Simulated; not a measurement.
Bk I, 97 electrons, occupied as [Rn] 5f9 7s2 (the NIST ground configuration). Calculated with a radial shooting solver on a logarithmic mesh with Libxc functionals: scalar-relativistic Kohn-Sham, PBE, spin-unpolarised, spherical densities, finite nucleus; Fermi nuclear charge, rms radius 5.82 fm (estimated from 0.836 A^(1/3) + 0.57 fm); hard spherical wall at 6 bohr.

Normalised radial functions P(r) = r R(r), r in bohr:

r	7s
0.0006014	0.0202
0.0008086	0.0244
0.001087	0.0291
0.001462	0.0342
0.001965	0.0394
0.002642	0.0443
0.003552	0.0479
0.004814	0.0489
0.006472	0.0451
0.008702	0.0346
0.0117	0.0155
0.01573	-0.0122
0.02115	-0.0439
0.02843	-0.0684
0.03853	-0.0674
0.05181	-0.0259
0.06965	0.0465
0.09365	0.0996
0.1259	0.0654
0.1693	-0.0574
0.2276	-0.1399
0.3084	-0.0361
0.4147	0.1584
0.5575	0.1633
0.7496	-0.0926
1.008	-0.3057
1.355	-0.1903
1.822	0.1879
2.469	0.5517
3.319	0.6604
4.463	0.4527
6	0.0000

7s: eigenvalue -1.509 eV, 6 radial nodes at r = 0.0139, 0.0580, 0.149, 0.325, 0.685, 1.59 bohr, <r> = 3.30 bohr, 90 % of the charge inside 4.51 bohr.

The calculation behind this took 0.21 s (wall time) on one thread (processor not recorded).
